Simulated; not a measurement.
Sr II, 37 electrons, occupied as [Kr] 5s1.

Calculated with a radial shooting solver on a logarithmic mesh with Libxc functionals: scalar-relativistic Kohn-Sham, revPBE, spin-unpolarised, spherical densities, point nucleus.

Energy parts (hartree):
| part | energy |
|---|---|
| total | -3179.46328 |
| kinetic | 3260.53073 |
| electron-nucleus | -7648.33849 |
| Hartree | 1313.30990 |
| exchange-correlation | -104.96542 |

Orbitals (lengths in bohr, moments of r in powers of bohr; r(max) is where P^2 peaks):
| orbital | occ. | eigenvalue (hartree) | r(max) |
|---|---|---|---|
| 1s | 2 | -585.9577 | 0.02553 |
| 2s | 2 | -79.54698 | 0.1451 |
| 2p | 6 | -70.69767 | 0.1161 |
| 3s | 2 | -12.50481 | 0.4358 |
| 3p | 6 | -9.64915 | 0.4308 |
| 3d | 10 | -4.93836 | 0.3768 |
| 4s | 2 | -1.73541 | 1.192 |
| 4p | 6 | -1.06975 | 1.327 |
| 4d | 0 | -0.24681 | 1.977 |
| 5s | 1 | -0.30279 | 3.452 |
| 5p | 0 | -0.19740 | 4.303 |

The highest occupied level is 5s at -8.239 eV. For comparison, the ionisation energy in NIST's Atomic Spectra Database is 11.030 eV (measured). In exact Kohn-Sham theory the highest level is minus the ionisation energy, but local and semilocal functionals leave it too shallow, through self-interaction and a potential that decays too fast; potentials with the right tail come closer. Summed over all electrons, <r^2> = 43.93 bohr^2, which gives a Langevin (diamagnetic) susceptibility term of -34.8 x 10^-6 cm^3/mol.

Beside tabulated values, note that spin-unpolarised runs miss the spin-polarisation part of the exchange energy of open shells.

The calculation behind this took 0.12 s of wall time on one thread of Arm Neoverse V2. The host was shared with other jobs, which can slow a run.
